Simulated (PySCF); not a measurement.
**[PbS3]2−: one run**

[PbS3]2− (singlet). PySCF 2.14.0, RKS r2SCAN, Pb x2c-SVPall, S x2c-SVPall; spin-free X2C-1e, Gaussian nucleus; density fitting; C-PCM eps 78.36 (cavity of 1.2 × van der Waals radii, 2.4 Å on f atoms and on d metals without a tabulated radius); no spin-orbit coupling. Purpose: basis and core treatment x2c-SVP.

```python
mol = gto.M(atom='''
Pb     0.00000    -0.00000     0.00000
S      2.42404     0.00000    -0.00000
S     -1.21202     2.09928     0.00000
S     -1.21202    -2.09928     0.00000''',
    basis={'Pb': 'x2c-SVPall', 'S': 'x2c-SVPall'},
    nucmod='G',
    charge=-2, spin=0)
mf = dft.RKS(mol, xc='R2SCAN')
mf.grids.atom_grid = (99, 590)
mf = mf.density_fit()  # fitting sets: Pb AutoAux, S AutoAux
mf = mf.sfx2c1e()
mf = mf.PCM(); mf.with_solvent.method = 'C-PCM'  # radii 1.2 x van der Waals (1.2 x 2.0 A for f atoms and untabulated d metals)
mf.with_solvent.eps = 78.36
mf.conv_tol = 1e-08; mf.max_cycle = 55
mf.kernel(dm0)  # dm0: free metal ions and neutral atoms
mf.nuc_grad_method().kernel()
```

Run from Python with OMP_NUM_THREADS=2; the lines above give its settings. Where DIIS fails, smearing, a level shift and second-order steps follow.
It took 25 s on 2 threads of Arm Neoverse V1, on a shared host.

Task: Where do the frontier levels lie, over both spins?

Result: HOMO -4.34 eV, LUMO -1.87 eV. 

Task: What are the Mulliken charges and spins?

Result: 
```json
{"atom": "Pb1", "charge (e)": "0.364", "spin (e)": "0.000"}
{"atom": "S2", "charge (e)": "-0.788", "spin (e)": "0.000"}
{"atom": "S3", "charge (e)": "-0.788", "spin (e)": "0.000"}
{"atom": "S4", "charge (e)": "-0.788", "spin (e)": "0.000"}
```

Task: What forces act on the atoms (eV/Å)?

Result: 
```
Pb  -0.03  0.00  0.00
S   -0.15  0.00  0.00
S    0.09 -0.15  0.00
S    0.09  0.15  0.00
```
Forces carry noise of the integration grid, about 0.01 to 0.03 eV/Å.
